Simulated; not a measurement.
All-electron atom: Th3+ in [Rn] 5f1.

Method: scalar-relativistic Kohn-Sham, BLYP, spin-polarised, spherical densities, finite nucleus; open shells are filled with parallel spins first (spin-orbit coupling, left out, can overturn this in heavy ions); Fermi nuclear charge, rms radius 5.7848 fm; computed with a radial shooting solver on a logarithmic mesh with Libxc functionals.

Energy parts (eV):
part                       energy
total                  -719288.83
kinetic                 837507.06
electron-nucleus      -1811507.47
Hartree                 267067.82
exchange-correlation    -12356.24

Orbitals (lengths in bohr, moments of r in powers of bohr; <r^-3> diverges for s and p1/2):
orbital  occ.  eigenvalue (eV)      <r^2>  <r^-3>
1s down     1        -109937.4  0.0002786       -
1s up       1        -109937.4  0.0002786       -
2s up       1        -20403.55   0.004174       -
2s down     1        -20403.55   0.004174       -
2p up       3        -17090.91   0.003689   43290
2p down     3        -17090.91   0.003689   43290
3s up       1        -5126.939    0.02673       -
3s down     1        -5126.869    0.02673       -
3p up       3        -4201.468    0.02842   10410
3p down     3        -4201.396    0.02842   10410
3d up       5        -3368.118    0.02363    1180
3d down     5        -3368.063    0.02363    1180
4s up       1        -1301.770     0.1242       -
4s down     1        -1301.722     0.1242       -
4p up       3        -999.0065     0.1443    2702
4p down     3        -998.9664     0.1443    2702
4d up       5        -684.0687     0.1581   277.6
4d down     5        -684.0259     0.1581   277.6
4f up       7        -346.8293     0.1610   61.16
4f down     7        -346.7612     0.1610   61.16
5s up       1        -300.4533     0.5442       -
5s down     1        -300.2087     0.5437       -
5p up       3        -208.2307     0.6930   617.2
5p down     3        -207.8924     0.6921   618.4
5d up       5        -108.8631     0.9883   50.55
5d down     5        -108.4091     0.9866   50.70
6s up       1         -65.1574      2.651       -
6s down     1         -64.6023      2.658       -
6p up       3         -42.8691      3.919   102.5
6p down     3         -42.4023      3.942   101.6
5f up       1         -22.7420      3.049   4.270
5f down     0         -22.2315      3.099   4.245

The highest occupied level is 5f up at -22.742 eV. The density falls to 0.001 e/bohr^3 at r = 3.69 bohr. Summed over all electrons, <r^2> = 52.50 bohr^2, which gives a Langevin (diamagnetic) susceptibility term of -41.6 x 10^-6 cm^3/mol. Spin moment in Bohr magnetons: 1.

Cost: the run behind this took 0.32 s of wall time on one thread (processor not recorded).
